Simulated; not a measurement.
Frontier orbitals of C$_{2}$H$_{8}$Cl$_{2}$HfN$_{2}$, SMILES `C[NH][Hf]([Cl])([Cl])[NH]C`.

Charge 0, multiplicity 1. Correlated methods include outer-core shells of Hf, which these sets cover unevenly. Hf: def2 effective core potential. The structure was optimised at the PBE0-D4/def2-TZVP level. It is one conformer, not always the lowest. Basis def2-TZVPP, the Gaussian-basis code of the program.

```csv
functional,HOMO (eV),LUMO (eV),gap (eV)
LDA (SPW92),-5.88,-2.22,3.66
PBE,-5.72,-1.95,3.77
PBE0,-7.03,-1.05,5.98
r2SCANh,-6.47,-1.39,5.08
r2SCAN0,-7.22,-0.90,6.32
BHLYP,-8.26,-0.02,8.24
CAM-B3LYP,-8.41,0.07,8.48
LC-ωPBE,-9.78,1.27,11.05
ωB97M-V,-9.32,0.93,10.25
```

**Question.** What is the vertical ionisation energy at frozen-core CCSD(T)/def2-TZVPP? (Best estimate.)

**Answer.** The calculation gave: 9.07 eV (T1 of the cation 0.034).

A quarter of exact exchange (PBE0) shifts PBE's HOMO by −1.31 eV and its LUMO by +0.90 eV; full exchange at long range (ωB97M-V) shifts them by −3.61 and +2.88 eV. The gap opens from 3.76 to 10.25 eV, since occupied levels lose self-interaction and empty ones feel all the electrons. A positive LUMO is unbound and depends on the basis. −ε(HOMO) differs from that ionisation energy by −3.35 eV with PBE and +0.26 eV with ωB97M-V.

LC-ωPBE has ω = 0.4 bohr⁻¹.

Wall-clock times of runs on this molecule (15 atoms): PBE0-D4/def2-TZVPP single point, 3 s; B97M-V/def2-TZVPP single point, 4.6 s; CCSD(T)/def2-TZVPP single point, 16 s; PBE0-D4/def2-TZVP vibrational analysis, 3.1 min. They ran on one NVIDIA H100 GPU, with 2 threads of AMD EPYC 7R13. The hosts and some GPUs were shared, so the times are rough. The program was a development build.
